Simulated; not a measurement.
fac-ScBr3(THF)3 (C12H24Br3O3Sc), 43 atoms. Hardware: 4 threads of AMD EPYC 7R13 on a shared host and a share (37 GiB) of an NVIDIA H100 80GB HBM3.

Correlated methods freeze 47 core orbitals; core or outer-core shells of Br, Sc are correlated, in sets that lack core-valence functions. Single mean-field runs in def2-SVP, def2-TZVP are fitted with def2-universal-jkfit.

**Question.** How many basis functions does each of these runs have, and roughly what does it cost? r2SCAN-D4/def2-TZVP, charge 0 singlet, energy, from earlier orbitals; r2SCAN-D4/def2-SVP, charge 0 singlet, relaxation, 9 steps; MP2/def2-SVP, charge 0 singlet, energy, from earlier orbitals; PBE0-D4/def2-TZVP, charge 0 singlet, energy, from earlier orbitals; PBE-D4/def2-TZVP, charge 0 singlet, energy and forces, from earlier orbitals; ωB97M-V/def2-TZVP, charge 0 singlet, energy, from earlier orbitals; HF/STO-3G, charge 0 singlet, energy; PBE-D4/def2-SVP, charge 0 singlet, energy, from earlier orbitals; PBE0-D4/def2-SVP, charge 0 singlet, energy, from earlier orbitals.

**Answer.** Other jobs shared the machine, so times can vary by a factor of up to 3.

| run | functions | fitting or Cholesky vectors | wall time | peak host memory (GiB) |
| --- | --- | --- | --- | --- |
| HF/STO-3G, charge 0 singlet, energy | 171 | 2220 | 1.7 s | 0.87 |
| PBE-D4/def2-SVP, charge 0 singlet, energy, from earlier orbitals | 457 | 2625 | 2.9 s | 0.91 |
| PBE0-D4/def2-SVP, charge 0 singlet, energy, from earlier orbitals | 457 | 2625 | 3.1 s | 0.91 |
| MP2/def2-SVP, charge 0 singlet, energy, from earlier orbitals | 457 | 4650 | 3.8 s | 1.1 |
| PBE0-D4/def2-TZVP, charge 0 singlet, energy, from earlier orbitals | 798 | 2625 | 4.6 s | 1.1 |
| PBE-D4/def2-TZVP, charge 0 singlet, energy and forces, from earlier orbitals | 798 | 2625 | 4.8 s | 1.2 |
| r2SCAN-D4/def2-TZVP, charge 0 singlet, energy, from earlier orbitals | 798 | 2625 | 5 s | 1.2 |
| ωB97M-V/def2-TZVP, charge 0 singlet, energy, from earlier orbitals | 798 | 2625 | 9.1 s | 1.5 |
| r2SCAN-D4/def2-SVP, charge 0 singlet, relaxation, 9 steps | 457 | 2625 | 34 s | 1 |
